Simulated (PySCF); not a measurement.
Bonds: Ti1-O2, Ti1-N4, Ti1-N13, Ti1-N22, N4-C5, N4-C6, N13-C14, N13-C15, N22-C23, N22-C24. O2 carries H3; C5 carries H7, H8, H9; C6 carries H10, H11, H12; C14 carries H16, H17, H18; C15 carries H19, H20, H21; C23 carries H25, H26, H27; C24 carries H28, H29, H30.

All values are calculated (PySCF 2.14): GIAO B3LYP/pcSseg-1 (pcSseg-2 on Ti) shieldings, PBE0-D3(BJ)/def2-SVP geometry. No solvent model, a single conformation, non-relativistic Hamiltonian, rapidly exchanging positions averaged.

References, each an isolated molecule treated in the same way: TMS for 13C (σref 179.24), 1H (σref 31.38); 49Ti (σref -1001.30) vs TiCl4; 17O (σref 334.04) vs H2O; 15N (σref 263.54) vs NH3.

```json
{"atoms": "Ti1", "nucleus": "49Ti", "count": "1", "δ (ppm)": "-452"}
{"atoms": "H7/H8/H9/H10/H11/H12/H16/H17/H18/H19/H20/H21/H25/H26/H27/H28/H29/H30", "nucleus": "1H", "count": "18", "δ (ppm)": "?"}
{"atoms": "C5/C6/C14/C15/C23/C24", "nucleus": "13C", "count": "6", "δ (ppm)": "45.4"}
{"atoms": "H3", "nucleus": "1H", "count": "1", "δ (ppm)": "?"}
{"atoms": "O2", "nucleus": "17O", "count": "1", "δ (ppm)": "280.9"}
{"atoms": "N4/N13/N22", "nucleus": "15N", "count": "3", "δ (ppm)": "252.5"}
```

Problem. Fill in the missing shifts.

Solution. 
- H3: 5.24 ppm, hydrogen on an oxygen bonded to Ti
- H7/H8/H9/H10/H11/H12/H16/H17/H18/H19/H20/H21/H25/H26/H27/H28/H29/H30: 3.04 ppm, hydrogen on a carbon bonded to N

The OH or NH signal is concentration- and solvent-dependent in practice; the value given is the gas-phase one. Shifts are as computed, not scaled to solution data. Of 1328 compounds with measured shifts, 309 miss one by over three times the rms of a fit or turn the order of signals round; such compounds aren't used in these exercises. Signals without a measured value on file couldn't be tested in this way. The averaged N atoms aren't alike in the static structure (σ from 2 to 18 ppm); the average presumes fast exchange among these sites. Unscaled 17O shifts of doubly bonded oxygen tend to come out too high, by tens of ppm or more. Experimental scales use liquid or dissolved standards, which lie at an offset from isolated NH3 (liquid NH3: subtract about 20 ppm) and H2O (liquid H2O: subtract about 36 ppm). Unscaled 15N shifts of sp2 nitrogen often come out too high even then, by a few to some tens of ppm.

Cost: the B3LYP/pcSseg-1 Ti:pcSseg-2 NMR shielding run behind this (30 atoms in its input) took 3.7 min of wall time on 2 threads of Intel Xeon at 2.5 GHz, with a peak memory of 2.7 GiB. The host was shared with other jobs.
